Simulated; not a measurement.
Question: Successive ionisation energies (eV) of one element, from differences of total energies of ions in their ground configurations, starting at charge 44: 2358.2, 2424.6, 2491.2, 2575.8, 2644.7, 2714.0, 2783.5, 2853.3, 3224.5, 3292.9, 3360.7, 3448.1, 3518.2, 3587.4, 3979.3, 4059.3, 6630.3, 6789.9, 6950.5, 7111.8, 7273.6, 7482.3. Calculated with a radial shooting solver on a logarithmic mesh with Libxc functionals: scalar-relativistic Kohn-Sham, BLYP, spin-polarised, spherical densities, finite nucleus; open shells are filled with parallel spins first (spin-orbit coupling, left out, can overturn this in heavy ions); Fermi nuclear charge, rms radius 5.7211 fm. Which element is it?

Answer: Radium (Z = 88). The first species listed is Ra44+ in [Kr] 4d8, the last Ra65+ in [Ar] 3d5.

Cost: 23 timed runs behind this took 0.13 to 0.22 s of wall time each (median 0.19 s), on one thread (processor not recorded).
